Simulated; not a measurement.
Po50+, configuration [Ar] 3d10 4s2 4p4. Calculated with a radial shooting solver on a logarithmic mesh with Libxc functionals: Dirac Kohn-Sham, PBE, spin-unpolarised, spherical densities, finite nucleus; open shells fill j = l - 1/2 first; Fermi nuclear charge, rms radius 5.5628 fm.

Unscreened Slater integrals over Kohn-Sham orbitals (eV). Large and small components are both included.

\begin{tabular}{lr}
integral & value \\ \hline
F0(4p3/2,4p3/2) & 69.890 \\
F2(4p3/2,4p3/2) & 36.090 \\
F0(4p3/2,4p1/2) & 72.132 \\
G2(4p3/2,4p1/2) & 35.926 \\
F0(4p3/2,4s1/2) & 71.611 \\
G1(4p3/2,4s1/2) & 47.522 \\
F0(4p3/2,3d5/2) & 88.575 \\
F2(4p3/2,3d5/2) & 25.846 \\
G1(4p3/2,3d5/2) & 8.2645 \\
G3(4p3/2,3d5/2) & 8.4210 \\
F0(4p1/2,4p1/2) & 74.745 \\
F0(4p1/2,4s1/2) & 74.111 \\
G1(4p1/2,4s1/2) & 49.099 \\
F0(4p1/2,3d5/2) & 93.503 \\
G3(4p1/2,3d5/2) & 9.3158 \\
F0(4s1/2,4s1/2) & 73.563 \\
F0(4s1/2,3d5/2) & 91.923 \\
G2(4s1/2,3d5/2) & 8.8846 \\
F0(3d5/2,3d5/2) & 160.76 \\
F2(3d5/2,3d5/2) & 82.598 \\
F4(3d5/2,3d5/2) & 53.304 \\
\end{tabular}

The run behind this needed 0.09 s on one thread (processor not recorded).
